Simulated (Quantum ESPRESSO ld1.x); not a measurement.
All-electron atom: neutral lithium in 2s1 3s2 (not the ground configuration). Calculated with ld1.x of Quantum ESPRESSO 7.5: Dirac Kohn-Sham, relativistic LDA (MacDonald-Vosko exchange, VWN5 correlation), spin-unpolarised, spherical densities, point nucleus.

Unscreened Slater integrals over Kohn-Sham orbitals (hartree). Large and small components are both included.

F0(3s1/2,3s1/2): 0.15257
F0(3s1/2,2s1/2): 0.19671
G0(3s1/2,2s1/2): 0.013126
F0(2s1/2,2s1/2): 0.43454

The calculation behind this took 0.98 s (wall time) on one thread (processor not recorded).
